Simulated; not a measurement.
Polarisabilities and homonuclear dispersion coefficients (atomic units). Level of theory: scalar-relativistic Kohn-Sham, exchange-only LDA, spin-polarised, spherical densities, finite nucleus; open shells are filled with parallel spins first (spin-orbit coupling, left out, can overturn this in heavy ions); Fermi nuclear charge, rms radius of each element as measured or else 0.836 A^(1/3) + 0.57 fm (a radial shooting solver on a logarithmic mesh with Libxc functionals). Response by self-consistent Sternheimer equations with the Hartree and adiabatic exchange-only LDA kernel, the relativistic mass of each level held fixed and spin-orbit coupling left out. For heavy and open-shell atoms this level of theory can miss by tens of per cent. "Uncoupled" leaves out the induced potential. Quadrupole and octupole values are given only where no p, d or f shell is open.

species,configuration,alpha1 (bohr^3),"alpha1, uncoupled",alpha2 (bohr^5),alpha3 (bohr^7),C6,C8,recommended alpha1
Ag,[Kr] 4d10 5s1,51.30,81.59,504.6,10670,414.3,21730,55 +/- 8
Ar+,[Ne] 3s2 3p5,7.332,11.49,-,-,33.53,-,-
Si+,[Ne] 3s2 3p1,19.72,32.65,-,-,105.1,-,-
Sc2+,[Ar] 3d1,5.657,7.250,-,-,16.33,-,-
Bk+,[Rn] 5f9 7s1,55.50,99.82,-,-,512.1,-,-
V3+,[Ar] 3d2,2.402,3.212,-,-,6.176,-,-
Ta,[Xe] 4f14 5d3 6s2,86.74,183.4,-,-,1107,-,74 +/- 20

Recommended values: Schwerdtfeger and Nagle, table of static dipole polarisabilities (2023 update), measured or computed.

Run times: 7 timed runs behind this needed 0.39 to 2.1 s of wall time each (median 0.53 s), on one thread (processor not recorded).
